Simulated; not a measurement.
The numbers below are computed, except where a source is named.
The astatine anion At- inside a hard spherical wall (all orbitals vanish at R), configuration held at [Rn] and not refilled when levels cross. Level of theory: scalar-relativistic Kohn-Sham, r2SCAN, spin-polarised, spherical densities, finite nucleus; meta-GGA in the generalised Kohn-Sham scheme; Fermi nuclear charge, rms radius 5.5391 fm (a radial shooting solver on a logarithmic mesh with Libxc functionals). Eigenvalues in eV for spin up, with the zero of energy where the potential of the charges vanishes at infinity; a dash marks a level that is unbound or too diffuse for the functional's potential to be trusted. A positive occupied level is held by the wall or, in an anion where self-interaction has pushed it up, behind a barrier. The pressure on the wall is -dE/dV.

R (bohr),E (hartree),kinetic (hartree),e(5p),e(5d),e(6s),e(6p),"e(7s, empty)","e(6d, empty)",pressure (GPa)
10,-22862.7877,26102.816,-111.92,-32.970,-12.565,-0.143,4.715,6.948,0.0296
6,-22862.7121,26103.242,-109.71,-30.793,-10.735,1.641,11.608,12.643,5.66
4,-22861.8812,26106.989,-100.81,-22.263,-3.727,10.103,37.677,28.111,185
3.5,-22860.9300,26110.893,-94.994,-16.833,1.388,16.859,57.330,39.253,535
3,-22858.7037,26119.652,-85.429,-8.016,11.139,29.877,93.129,59.536,1780
2.5,-22852.8119,26141.981,-68.205,8.111,32.811,58.377,164.76,100.46,7210
2,-22834.3546,26207.476,-33.697,43.272,91.432,132.19,327.99,195.11,38100
1.5,-22762.3763,26433.281,50.343,140.56,288.58,361.45,772.97,456.48,292000

Time and hardware: 8 timed runs behind this took 0.23 to 0.24 s of wall time each (median 0.23 s), on one thread (processor not recorded).
